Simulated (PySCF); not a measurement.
Spectra and structures to be paired. Theory: PySCF 2.14.0, density-fitted response routines, TDDFT CAM-B3LYP/def2-SVPD, vertical, gas phase, core orbitals frozen in the response. Geometries: PBE0-D3(BJ)/def2-SVP; one conformer of each isolated species. Triplets are in the Tamm–Dancoff approximation. Relativistic effects are left out although some hold elements past zinc.

A. `C1[C@H](CCCB1)N([SiH3])[SiH3]`
B. `CC(C)c1cc(F)c(F)[pH]1`
C. `[Br][Cu]<-[S]1CCCC1`
D. `C=C(C)[C@H]1CBCCC1`

Lowest singlet levels (six at most, fewer where fewer were computed) with oscillator strengths:

1. 4.50 eV (f 0.067); 5.43 eV (f 0.044); 5.47 eV (f 0.046); 6.11 eV (f 0.004); 6.53 eV (f 0.053); 6.74 eV (f 0.003); T1 2.88 eV
2. 5.08 eV (f 0.022); 5.11 eV (f 0.011); 5.18 eV (f 0.010); 5.39 eV (f 0.025); 5.45 eV (f 0.027); 5.64 eV (f 0.008); T1 4.77 eV
3. 5.82 eV (f 0.001); 5.88 eV (f 0.002); 6.63 eV (f 0.016); 6.94 eV (f 0.013); 7.11 eV (f 0.338); 7.60 eV (f 0.036); T1 4.33 eV
4. 5.61 eV (f 0.003); 5.94 eV (f 0.002); 6.17 eV (f 0.002); 6.60 eV (f 0.024); 6.64 eV (f 0.006); 6.96 eV (f 0.003); T1 5.30 eV

Question: Which spectrum belongs to which structure?

Answer: 1 = B, 2 = C, 3 = D, 4 = A.
- A: S1 at 5.61 eV, HOMO→LUMO (70%), HOMO-2→LUMO (19%); Löwdin shares by element: HOMO nitrogen 48%, silicon 16%, carbon 6% or more (atoms not listed hold the other 30%); LUMO boron 46%, carbon 23% or more, hydrogen 8% or more (atoms not listed hold the other 22%); HOMO -8.16 and LUMO 0.22 eV.
- B: S1 at 4.50 eV, HOMO→LUMO (96%); Löwdin shares by element: HOMO carbon 72% or more (atoms not listed hold the other 28%); LUMO carbon 48% or more, phosphorus 14% (atoms not listed hold the other 37%); HOMO -7.85 and LUMO -0.25 eV.
- C: S1 at 5.08 eV, HOMO→LUMO (32%), HOMO→LUMO+1 (24%), HOMO→LUMO+2 (12%); Löwdin shares by element: HOMO bromine 78%, copper 19%; LUMO sulfur 40%, copper 20%, carbon 15% or more (atoms not listed hold the other 25%); HOMO -7.83 and LUMO 0.16 eV.
- D: S1 at 5.82 eV, HOMO-1→LUMO (74%), HOMO-2→LUMO (8%); Löwdin shares by element: HOMO carbon 80% or more (atoms not listed hold the other 20%); LUMO boron 46%, carbon 24% or more, hydrogen 8% or more (atoms not listed hold the other 22%); HOMO -8.31 and LUMO 0.35 eV.


Timing: 4 timed runs behind this (TDDFT CAM-B3LYP/def2-SVPD; inputs of 15 to 25 atoms) took 4.3 to 11 min of wall time each, on one thread of various Arm Neoverse processors. The hosts were shared with other jobs, which can slow a run.
